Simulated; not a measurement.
Results of a calculation; reference values are marked as such.
The astatine ion At2+, configuration [Xe] 4f14 5d10 6s1.75 6p3.25 (fractional occupations, a model configuration). Code: a radial shooting solver on a logarithmic mesh with Libxc functionals. Model: scalar-relativistic Kohn-Sham, PBEsol, spin-polarised, spherical densities, finite nucleus; open shells are filled with parallel spins first (spin-orbit coupling, left out, can overturn this in heavy ions); Fermi nuclear charge, rms radius 5.5391 fm.

Normalised radial functions P(r) = r R(r), r in bohr:

r	7s up	6d up
0.003394	0.0396	0.0001
0.005485	0.0449	0.0004
0.008793	0.0408	0.0014
0.01421	0.0179	0.0046
0.02297	-0.0267	0.0143
0.03711	-0.0669	0.0388
0.0595	-0.0378	0.0820
0.09616	0.0707	0.1129
0.1554	0.0614	0.0374
0.2491	-0.1197	-0.1318
0.4026	-0.0094	-0.0992
0.6507	0.2002	0.1978
1.052	-0.1472	0.2170
1.686	-0.2848	-0.2090
2.724	0.3004	-0.5870
4.403	0.5625	-0.4496
7.058	0.1950	-0.1208
11.41	0.0115	-0.0069

7s up (empty): eigenvalue -11.423 eV, 6 radial nodes at r = 0.0176, 0.0714, 0.184, 0.408, 0.904, 2.21 bohr, <r> = 4.28 bohr, 90 % of the charge inside 6.05 bohr. 6d up (empty): eigenvalue -10.700 eV, 3 radial nodes at r = 0.173, 0.480, 1.38 bohr, <r> = 3.54 bohr, 90 % of the charge inside 5.21 bohr.

The run behind this needed 0.25 s (wall time) on one thread (processor not recorded).
